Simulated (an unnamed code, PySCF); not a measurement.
This unnamed-code input computes a CCSD(T)/cc-pVDZ energy:

Unnamed-code input:
```yaml
crystal:
  periodic: [false, false, false]
  atoms:
    - {symbol: C, position_ang: [-0.60931432, -0.07150314, -0.00816678]}
    - {symbol: C, position_ang: [0.60862331, -0.07740318, 0.00545438]}
    - {symbol: H, position_ang: [-1.68778849, -0.07517656, -0.02038983]}
    - {symbol: H, position_ang: [1.68701490, -0.09152508, 0.01735328]}
    - {symbol: H, position_ang: [0.00491965, 1.06013952, 0.01931092]}
basis:
  gaussian:
    orbitals: cc-pVDZ
total_charge: 1
magnetization: {spin_polarized: false}
correlation: {method: ccsd_t, electrons: outside_noble_gas}
```

**Question.** Write an input for the same energy in PySCF and say what it gives.

**Answer.** 
```python
from pyscf import gto, scf, mp, cc as ccmod

mol = gto.M(
    atom='''
    C    -0.60931432   -0.07150314   -0.00816678
    C     0.60862331   -0.07740318    0.00545438
    H    -1.68778849   -0.07517656   -0.02038983
    H     1.68701490   -0.09152508    0.01735328
    H     0.00491965    1.06013952    0.01931092
    ''',
    basis='cc-pvdz',
    charge=1,
    spin=0,
    verbose=4,
)

mf = scf.RHF(mol)
mf.conv_tol = 1e-10
mf.max_cycle = 100
mf.kernel()
mp2 = mp.MP2(mf, frozen=2).run()
cc = ccmod.CCSD(mf, frozen=2)
cc.max_cycle = 100
cc.kernel()
et = cc.ccsd_t()
print(f'E(CCSD(T)) = {cc.e_tot + et:.9f}')
```
It gives -77.36379 Eh, and the unnamed code -77.36379 Eh, a difference of 0.00 mEh.

It need not be the lowest isomer of its formula.
